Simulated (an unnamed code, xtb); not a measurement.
One start, two levels: ZrF3Cl, start shape: trigonal monopyramidal, Cl at the apex.

```xyz
5

Zr    -0.1787    -0.3788    -0.3987
Cl     0.7148     1.5151     1.5948
F     -0.3065     1.4027    -2.0338
F     -2.1062    -0.9082     0.9682
F      1.8766    -1.6308    -0.1303
```
Charge 0, spin multiplicity 1.

With GFN2-xTB in xtb 6.7.1 the first stationary point (minimum) lies 516.2 kJ/mol below the start; the intended bonds are there, in a shape that is tetrahedral; point group C3v.

Q: What does B3LYP (VWN5)/def2-TZVP with def2 ECPs, restricted in the unnamed code give from the same start?

A: The same connectivity: the first stationary point (minimum) lies 745.3 kJ/mol below the start; the intended bonds are there, in a shape that is tetrahedral; point group C3v.
Distances (Å): Zr1–Cl2 2.357, Zr1–F3 1.901, Zr1–F4 1.901, Zr1–F5 1.901; angles (°): Cl2–Zr1–F3 110.0, Cl2–Zr1–F4 110.0, Cl2–Zr1–F5 110.0, F3–Zr1–F4 109.0, F3–Zr1–F5 109.0, F4–Zr1–F5 109.0.  Bonds are judged by distance (1.2 times the sum of covalent radii, 1.32 for bridging hydrogen, 1.5 where pieces are held stiffly; atoms across a flat four-ring of two O, N, S or halogen bridges, and doubly bridged s-block atoms, are not joined).
